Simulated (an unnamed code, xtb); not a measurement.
## Relative energy of two structures of FGeH4Si2+

Structure I is a singlet given by its coordinates and structure II is a singlet given by its coordinates. Both are isolated ions in the gas phase, relaxed with B3LYP-D3(BJ)/def2-SVP.

I (Å):

```csv
atom,x (Å),y (Å),z (Å)
F,-1.9758,1.9040,-1.0952
Ge,0.8213,3.7456,-0.3776
Si,-0.9650,2.0764,0.1452
Si,1.3731,1.2908,-0.6888
H,-1.4726,1.4924,1.4092
H,1.3931,0.7459,-2.0679
H,-0.0175,0.6225,-0.1797
H,2.2503,0.6722,0.3369
```

Close contacts (Å): F1–Si3 1.61, Ge2–Si3 2.50, Ge2–Si4 2.54, Si3–Si4 2.60, Si3–H5 1.48, Si3–H7 1.77, Si4–H6 1.48, Si4–H7 1.62, Si4–H8 1.48.

II (Å):

```
atom    x (Å)    y (Å)    z (Å)
   F   0.2713   0.6452  -2.3913
  Ge  -1.2603  -1.1069  -0.0003
  Si   0.1731   0.6717  -0.7797
  Si   0.8969   2.7343   0.1909
   H   0.4641   2.6363   1.6075
   H   0.1953   3.7870  -0.5842
   H   2.3706   2.7251   0.0203
   H  -1.6682   0.5399  -0.4984
```

Close contacts (Å): F1–Si3 1.61, Ge2–Si3 2.41, Si3–Si4 2.39, Ge2–H8 1.77, Si3–H8 1.87, Si4–H5 1.48, Si4–H6 1.48, Si4–H7 1.48.

**Question.** Which of the two would you expect CCSD(T)/def2-SVP + ΔMP2/def2-TZVPP electronic energies to favour?

**Answer.** Structure I; the calculation gives E(II) − E(I) = +23.2 kJ/mol.

Level by level:

```csv
level,geometry,E(II) − E(I) (kJ/mol),departure from the last row (kJ/mol),"job, with rough time for the two"
B3LYP-D3(BJ)/def2-SVP,B3LYP-D3(BJ)/def2-SVP,+14.2,−9.0,"optimisation, 77 s"
HF/def2-SVP,B3LYP-D3(BJ)/def2-SVP,+8.2,−15.0,part of the CCSD(T) run
MP2/def2-SVP,B3LYP-D3(BJ)/def2-SVP,+21.1,−2.1,part of the CCSD(T) run
CCSD(T)/def2-SVP,B3LYP-D3(BJ)/def2-SVP,+15.9,−7.2,single point
CCSD(T)/def2-SVP + ΔMP2/def2-TZVPP,B3LYP-D3(BJ)/def2-SVP,+23.2,,"single point, 16 s"
```

The levels shown agree on the order. The largest departure from CCSD(T)/def2-SVP + ΔMP2/def2-TZVPP is that of HF/def2-SVP, 15.0 kJ/mol. Levels run at GFN2-xTB geometries aren't shown. The last row adds to CCSD(T) the change of the MP2 difference between the two basis sets, here +7.2 kJ/mol.

With harmonic frequencies from B3LYP-D3(BJ)/def2-SVP (ideal gas, rigid rotor, one conformer each, 400 K, 1 atm): on the last row, ΔE + ΔZPE = +19.2, ΔH = +20.3, ΔG = +14.1 kJ/mol.

The correlated steps freeze 20 core orbitals; the filled d shell of Ge is correlated, in a basis made for valence electrons. Codes used: unnamed code; the last row on 2 threads of Intel(R) Xeon(R) 6975P-C (Granite Rapids) on a shared host.

Hardware: 14 timed runs behind this (inputs of 8 atoms), on 2 threads of Intel Xeon 6975P-C (Granite Rapids). The machines were shared, and the unnamed code was a development build.
